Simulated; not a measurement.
Neutral darmstadtium, 110 electrons, occupied as [Hg] 5f14 6p5 6d10 7s1 (a chosen configuration; the ground configuration is not known).

Calculated with a radial shooting solver on a logarithmic mesh with Libxc functionals: Dirac Kohn-Sham, PBEsol, spin-unpolarised, spherical densities, finite nucleus; open shells fill j = l - 1/2 first; Fermi nuclear charge, rms radius 6.05 fm (estimated from 0.836 A^(1/3) + 0.57 fm).

Energy parts (eV):
part                       energy
total                 -1225879.86
kinetic                1714300.37
electron-nucleus      -3362349.14
Hartree                 440323.96
exchange-correlation    -18155.05

Orbitals (lengths in bohr, moments of r in powers of bohr):
\begin{tabular}{lrrrr}
orbital & occ. & eigenvalue (eV) & <r^2> & small-component weight \\ \hline
1s1/2 & 2 & -182138.5 & 0.0001504 & 1.96e-01 \\
2s1/2 & 2 & -36670.64 & 0.002142 & 4.83e-02 \\
2p1/2 & 2 & -35716.36 & 0.001389 & 4.89e-02 \\
2p3/2 & 4 & -25937.03 & 0.002537 & 3.74e-02 \\
3s1/2 & 2 & -9767.221 & 0.01412 & 1.69e-02 \\
3p1/2 & 2 & -9298.132 & 0.01234 & 1.70e-02 \\
3p3/2 & 4 & -6944.442 & 0.01831 & 1.36e-02 \\
3d3/2 & 4 & -6203.002 & 0.01343 & 1.35e-02 \\
3d5/2 & 6 & -5791.225 & 0.01495 & 1.28e-02 \\
4s1/2 & 2 & -2753.943 & 0.06360 & 6.56e-03 \\
4p1/2 & 2 & -2525.094 & 0.06176 & 6.49e-03 \\
4p3/2 & 4 & -1859.719 & 0.08604 & 5.17e-03 \\
4d3/2 & 4 & -1501.425 & 0.08194 & 4.94e-03 \\
4d5/2 & 6 & -1391.807 & 0.08892 & 4.66e-03 \\
4f5/2 & 6 & -920.8577 & 0.07672 & 4.31e-03 \\
4f7/2 & 8 & -888.8622 & 0.07979 & 4.20e-03 \\
5s1/2 & 2 & -696.2944 & 0.2480 & 2.45e-03 \\
5p1/2 & 2 & -595.0228 & 0.2580 & 2.35e-03 \\
5p3/2 & 4 & -407.3472 & 0.3572 & 1.81e-03 \\
5d3/2 & 4 & -259.3599 & 0.4075 & 1.57e-03 \\
5d5/2 & 6 & -232.4999 & 0.4435 & 1.47e-03 \\
6s1/2 & 2 & -118.8872 & 1.063 & 7.00e-04 \\
6p1/2 & 2 & -83.5569 & 1.231 & 6.07e-04 \\
5f5/2 & 6 & -59.9005 & 0.6455 & 1.03e-03 \\
5f7/2 & 8 & -54.5214 & 0.6786 & 9.85e-04 \\
6p3/2 & 3 & -46.5944 & 1.873 & 4.04e-04 \\
7s1/2 & 1 & -8.2599 & 7.786 & 9.23e-05 \\
6d3/2 & 4 & -8.0285 & 3.806 & 2.08e-04 \\
6d5/2 & 6 & -5.4833 & 4.650 & 1.73e-04 \\
7p1/2 & 0 & -2.3488 & 15.00 & 4.69e-05 \\
\end{tabular}

The highest occupied level is 6d5/2 at -5.483 eV. The density falls to 0.001 e/bohr^3 at r = 4.41 bohr. Summed over all electrons, <r^2> = 79.99 bohr^2, which gives a Langevin (diamagnetic) susceptibility term of -63.4 x 10^-6 cm^3/mol.

Time and hardware: the run behind this needed 0.32 s of wall time on one thread (processor not recorded).
